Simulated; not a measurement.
Es LXXXII, configuration [Ar].

Calculated with a radial shooting solver on a logarithmic mesh with Libxc functionals: scalar-relativistic Kohn-Sham, BLYP, spin-polarised, spherical densities, finite nucleus; Fermi nuclear charge, rms radius 5.85 fm (estimated from 0.836 A^(1/3) + 0.57 fm).

Energy parts (hartree):
part                       energy
total                 -25316.6197
kinetic                32344.7386
electron-nucleus      -59556.3769
Hartree                 2159.6734
exchange-correlation    -264.6548

Orbitals (lengths in bohr, moments of r in powers of bohr; r(90%) holds 90 % of the orbital's charge):
| orbital | occ. | eigenvalue (hartree) | r(90%) |
|---|---|---|---|
| 1s | 2 | -5382.103 | 0.0228 |
| 2s | 2 | -1250.283 | 0.0796 |
| 2p | 6 | -1061.680 | 0.0789 |
| 3s | 2 | -490.1477 | 0.184 |
| 3p | 6 | -436.5227 | 0.192 |

The highest occupied level is 3p at -11878.4 eV. The electron density at the nucleus is 1.249e+07 e/bohr^3 (large components only). The density falls to 0.001 e/bohr^3 at r = 0.43 bohr. For comparison, the ionisation energy in NIST's Atomic Spectra Database is 11570 eV (theoretical). In exact Kohn-Sham theory the highest level is minus the ionisation energy, but local and semilocal functionals leave it too shallow, through self-interaction and a potential that decays too fast; potentials with the right tail come closer. Summed over all electrons, <r^2> = 0.1752 bohr^2, which gives a Langevin (diamagnetic) susceptibility term of -0.139 x 10^-6 cm^3/mol.

Beside tabulated values, note that scalar-relativistic runs lack spin-orbit coupling.

The calculation behind this needed 0.16 s (wall time) on one thread (processor not recorded).
